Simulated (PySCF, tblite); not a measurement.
Compound: C₉H₁₈Ge.
Numbering: `[CH3:1][C:2]1=[CH:3][C@@H:4]([CH:5]([CH3:6])[CH3:7])[Ge@H:8]([CH3:9])[CH2:10]1` (hydrogens: H11, H12, H13 on C1; H14 on C3; H15 on C4; H16 on C5; H17, H18, H19 on C6; H20, H21, H22 on C7; H23 on Ge8; H24, H25, H26 on C9; H27, H28 on C10)

Structure used (PBE0-D3(BJ)/def2-SVP), in Å, numbered top down from 1:
```
atom  x, y, z in Å
C1    -2.7526    1.8323   -1.4124
C2    -1.7695    0.8976   -0.7799
C3    -0.4910    0.7877   -1.1881
C4     0.4833   -0.1570   -0.5366
C5     1.7637    0.4955    0.0192
C6     2.4892    1.3424   -1.0234
C7     2.7020   -0.5645    0.5854
Ge8   -0.6602   -1.0192    0.8342
C9    -0.8933   -2.9388    0.5693
C10   -2.2511    0.0365    0.3626
H11   -3.1554    2.5390   -0.6669
H12   -3.6186    1.2793   -1.8151
H13   -2.3031    2.4126   -2.2310
H14   -0.1496    1.4011   -2.0310
H15    0.7983   -0.9214   -1.2749
H16    1.4658    1.1665    0.8468
H17    1.8701    2.1789   -1.3789
H18    3.4154    1.7699   -0.6082
H19    2.7669    0.7318   -1.8994
H20    3.0211   -1.2638   -0.2061
H21    2.2197   -1.1567    1.3792
H22    3.6087   -0.1109    1.0150
H23   -0.1656   -0.7347    2.2716
H24   -1.2236   -3.1334   -0.4621
H25   -1.6459   -3.3469    1.2602
H26    0.0552   -3.4713    0.7341
H27   -3.0931   -0.6046    0.0479
H28   -2.6279    0.6531    1.1965
```

Jobs on this species (28 atoms, 104 electrons) with PySCF (density fitting) and tblite. Hardware of each: one thread, AMD EPYC (x86_64), shared host. Times come from a shared host and carry two figures at best.

```csv
level and settings,work,basis functions,SCF cycles,wall time
"PBE0-D3(BJ)/def2-SVP, grid level 1",geometry optimisation from a GFN2-xTB start shaken at random,248,?,?
GFN2-xTB,Hessian by finite differences,–,–,–
PBE0/pcSseg-1,"shieldings, ring-centre shieldings, charges and field gradients",284,12,3.2 min
GFN2-xTB,L-BFGS relaxation,–,–,–
B97-2/pcSseg-1,"shieldings, ring-centre shieldings",284,12,3.0 min
```

**Question.** Fill in the missing figures.

**Answer.** 
- PBE0-D3(BJ)/def2-SVP, grid level 1; geometry optimisation from a GFN2-xTB start shaken at random: 20 min, 100 SCF cycles
